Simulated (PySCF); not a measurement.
siletan-3-ol (C3H8OSi), SMILES OC1C[SiH2]C1. Atoms are numbered in the order given.

```xyz
13

O     -1.9898     0.8305     0.0667
C     -0.7624     0.2513     0.4589
C      0.4424     1.1114     0.0080
Si     1.4103    -0.5136    -0.1775
C     -0.3937    -1.1147    -0.1991
H     -2.7022     0.2488     0.3740
H     -0.7214     0.1325     1.5615
H      0.7336     1.9331     0.6765
H      0.2176     1.5248    -0.9904
H      2.1818    -0.9185     1.0301
H      2.2567    -0.7212    -1.3843
H     -0.7676    -1.1184    -1.2377
H     -0.7414    -2.0230     0.3145
```
Charge 0, spin multiplicity 1.

Coordinates come from a TPSSh-D3(BJ)/def2-SVP optimisation. The values are those of a single conformer.

Calculation: CAM-B3LYP/def2-TZVP (PySCF).

ESP charges are fitted to the potential on shells at 1.4 to 2.0 van der Waals radii. Atomic charges (e):

| atom | Mulliken | meta-Löwdin | ESP fit | Löwdin | IAO |
|---|---|---|---|---|---|
| O1 | -0.44 | -0.54 | -0.66 | -0.02 | -0.56 |
| C2 | 0.09 | 0.15 | … | -0.39 | 0.12 |
| C3 | -0.34 | -0.45 | … | -0.33 | -0.55 |
| Si4 | 0.28 | 0.64 | 0.42 | 0.32 | 0.79 |
| C5 | -0.37 | -0.47 | … | -0.35 | -0.57 |
| H6 | 0.30 | 0.33 | … | 0.18 | 0.35 |
| H7 | 0.08 | 0.08 | 0.01 | 0.13 | 0.11 |
| H8 | 0.12 | 0.12 | … | 0.13 | 0.14 |
| H9 | 0.12 | 0.12 | … | 0.15 | 0.15 |
| H10 | -0.05 | -0.11 | -0.10 | -0.04 | -0.14 |
| H11 | -0.05 | -0.10 | -0.09 | -0.04 | -0.13 |
| H12 | 0.12 | 0.12 | … | 0.14 | 0.15 |
| H13 | 0.12 | 0.11 | … | 0.12 | 0.14 |

**Question.** Complete the blanks. (An estimate is asked for; the answer gives what the named calculation found.)

**Answer.** 
- C2, ESP fit: 0.46
- C3, ESP fit: -0.53
- C5, ESP fit: -0.50
- H6, ESP fit: 0.39
- H8, ESP fit: 0.15
- H9, ESP fit: 0.19
- H12, ESP fit: 0.15
- H13, ESP fit: 0.12

Computed Mayer and Wiberg (Löwdin basis) orders of the bonds:
```
bond     Mayer  Wiberg
-------  -----  ------
O1–C2     1.07    1.57
C2–C3     0.91    1.18
C3–Si4    0.97    1.09
C2–C5     0.91    1.17
Si4–C5    0.96    1.09
O1–H6     0.90    1.02
C2–H7     1.00    0.83
C3–H8     0.96    0.89
C3–H9     0.95    0.85
Si4–H10   0.96    0.93
Si4–H11   0.95    0.94
C5–H12    0.95    0.85
C5–H13    0.96    0.89
```
